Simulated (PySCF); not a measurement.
CrFO₂ (SMILES [O]=[Cr](=[O])[F]), doublet, at a GFN2-xTB geometry (such geometries of metal compounds can be far from the true shape) (the multiplicity is a formal guess); HF/6-31G* (PySCF).

This input is right and runs as meant.

Here is a job for PySCF.
```python
from pyscf import gto, scf

mol = gto.Mole()
mol.atom = '''
Cr
O  1 1.538238
O  1 1.538238 2 115.775614
F  1 1.637575 3 122.112193 2 180.000000
'''
mol.basis = '6-31g*'
mol.spin = 1
mol.verbose = 4
mol.build()

mf = scf.UHF(mol)
mf.kernel()
mf.analyze()
```

It converges to -1292.18615 Eh.

Edit:
```diff
 mf = scf.UHF(mol)
-mf.kernel()
-mf.analyze()
+mf.kernel
+print('E =', mf.e_tot)
```

### Question
What happens when this is run?

### Answer
mf.kernel was named but not called. No SCF is run; the script ends without an error and prints an energy of 0.

Edit:
```diff
 mol.spin = 1
+mol.max_memory = 4
 mol.build()
```

### Question
Predict the outcome of the edited job.

### Answer
max_memory was typed in GB, but PySCF reads MB. The program accepts it and gives the same energy as the correct input, -1292.18615 Eh, so here the slip does no harm.

Edit:
```diff
 O  1 1.538238
-O  1 1.538238 2 115.775614
+O  4 1.538238 2 115.775614
 F  1 1.637575 3 122.112193 2 180.000000
```

### Question
What happens when this is run?

### Answer
Row 3 of the Z-matrix refers to an atom that comes later. The program stops before any SCF cycle: `IndexError: list index out of range`.

Edit:
```diff
 mol.spin = 1
+mol.charge = 1
 mol.build()
```

### Question
What does the program do after this edit?

### Answer
The charge was typed as 1. The program stops before any SCF cycle: `RuntimeError: Electron number 48 and spin 1 are not consistent`.
